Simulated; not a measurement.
Reaction (ligand exchange at a Zn–C bond): `CS[CH2][ZnH]` + `BS` → `B[S][ZnH]` + `CSC`

Calculated with an electronic-structure code (gas phase, PBE0-D4/def2-TZVP geometries, no zero-point term in ΔE). CBS: MP2 limit from def2 TZ/QZ plus the TZ coupled-cluster correction, frozen cores. This one scheme is used for every species. Functionals use def2-TZVPP. HSE06 is defined as in plane-wave codes. Scalar relativity is left out up to krypton. One conformer a species, not always the lowest.

Task: Is it downhill or uphill in electronic energy at CCSD(T)/CBS, and by how much? (An estimate is asked.)

Result: Computed: Downhill: ΔE = -1.18 eV.

Task: What do these levels give: LDA (SPW92), B97M-V, r2SCANh-D4, BHLYP-D4, ωB97X-V, r2SCANh, HSE06, BHLYP, MP2/def2-TZVPP, HF/def2-QZVPP, SCS-MP2/def2-QZVPP, MP2/CBS(def2)? (Best estimate.)

Result: Computed: LDA (SPW92) -1.07, B97M-V -1.18, r2SCANh-D4 -1.19, BHLYP-D4 -1.21, ωB97X-V -1.17, r2SCANh -1.20, HSE06 -1.19, BHLYP -1.23, MP2/def2-TZVPP -1.14, HF/def2-QZVPP -1.36, SCS-MP2/def2-QZVPP -1.18, MP2/CBS(def2) -1.18 eV.

Largest T1 diagnostic among the species: 0.017.

From BLYP to BHLYP (50 % exact exchange), in def2-TZVPP and without D4, ΔE moves by −0.14 eV. Leaving LDA and LC-ωPBE aside and taking each functional with its dispersion term where it has one, the values, not all of them listed here, spread over 0.17 eV, from r2SCAN0-D4 to BLYP-D4. LDA lies +0.04 eV from PBE without D4. In def2-TZVPP, CCSD(T) changes the Hartree–Fock value by +0.21 eV (the triples alone add +0.02 eV) and MP2 by +0.21 eV.

Wall times of runs on species here (5 to 10 atoms): BLYP-D4/def2-TZVPP single point (4 runs), 0.55 to 1.7 s each on 2 to 4 threads; r2SCAN0-D4/def2-TZVPP single point (4 runs), 1.1 to 4.4 s each on 2 to 4 threads; MP2/def2-QZVPP single point, 12 s on 2 threads; PBE0-D4/def2-TZVP vibrational analysis (4 runs), 8 to 92 s each on 2 to 4 threads. The processor was AMD EPYC 7R13 (where recorded). Some hosts were shared, so the times are rough. The program was a development build.
